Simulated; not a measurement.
Single points on CH3AlCl2S⁺, that is AlCl2(SMe) with one electron fewer.

```yaml
crystal:
  periodic: [false, false, false]
  atoms:
    - {symbol: Al, position_ang: [0.285681, 1.491721, -0.729081]}
    - {symbol: Cl, position_ang: [2.266362, 1.160017, -0.117153]}
    - {symbol: Cl, position_ang: [-0.200884, 3.250976, -1.747653]}
    - {symbol: S, position_ang: [-1.264491, 0.045270, -0.337132]}
    - {symbol: C, position_ang: [-0.390919, -1.281831, 0.593363]}
    - {symbol: H, position_ang: [0.692743, -1.111439, 0.639937]}
    - {symbol: H, position_ang: [-0.588841, -2.235299, 0.085599]}
    - {symbol: H, position_ang: [-0.799670, -1.319415, 1.612120]}
basis:
  gaussian: {orbitals: def2-TZVP, initial_orbitals: start.molden}
total_charge: 1
magnetization: {spin_polarized: true, initial_magnetization: 1}
hamiltonian: {xc: pbe, dispersion: d4}
scf: {omitted_lower_state_checks: [starts]}
output: {orbitals: {seedname: orbitals}}
```

The file start.molden holds the orbitals of an earlier run on this structure, at another level or in another basis.

```sh
$ dft run in.yaml --threads 2 --pin off --events-out ev --progress --plain --max-ram 32768MiB --backend cpu
```

Output, abridged:

```
Functional definition: PBE
1344 factors; their error is unknown
mean field evaluation 1: about -43540.6318 eV, gradient 1.1e1 eV
mean field evaluation 2: about -43540.8061 eV, gradient 4.5e-1 eV
mean field evaluation 4: about -43540.7974 eV, gradient 2.4e-1 eV
mean field evaluation 8: about -43540.7978 eV, gradient 2.1e-5 eV
mean field evaluation 16: about -43540.7978 eV, gradient 5.0e-6 eV
mean field -43540.79780759 eV, -1600.0948064161 hartree, gradient 5.0e-6 eV, S^2 0.753224; 0 other end points of the search recorded, 0 dependent functions left out
reference -43540.79785033 eV, -1600.0948079870 hartree; 36, 35 occupied and 161, 162 virtual orbitals, 1344 factors
Total energy: -43541.02180018 eV, -1600.1030379921 hartree
Checks for a lower state left out: starts
```

Hardware: 2 threads of AMD EPYC 7R13 on a shared host. Wall time 10 s, peak host memory 0.56 GiB.

As the first input, with `hamiltonian: {xc: pbe0, dispersion: d4}` (abridged; 8.5 s):

```
Functional definition: PBE0
mean field -43544.36875923 eV, -1600.2260364683 hartree, gradient 2.2e-5 eV, S^2 0.755400
Total energy: -43544.56274097 eV, -1600.2331651661 hartree
Checks for a lower state left out: starts
```

As the first input, with `hamiltonian: {xc: r2scan, dispersion: d4}` (abridged; 10 s):

```
Functional definition: r2SCAN
mean field -43557.18558408 eV, -1600.6970460941 hartree, gradient 1.3e-5 eV, S^2 0.756869
Total energy: -43557.23890484 eV, -1600.6990055960 hartree
Checks for a lower state left out: starts
```

Geometry: r2SCAN-D4/def2-SVP, that of the neutral singlet.
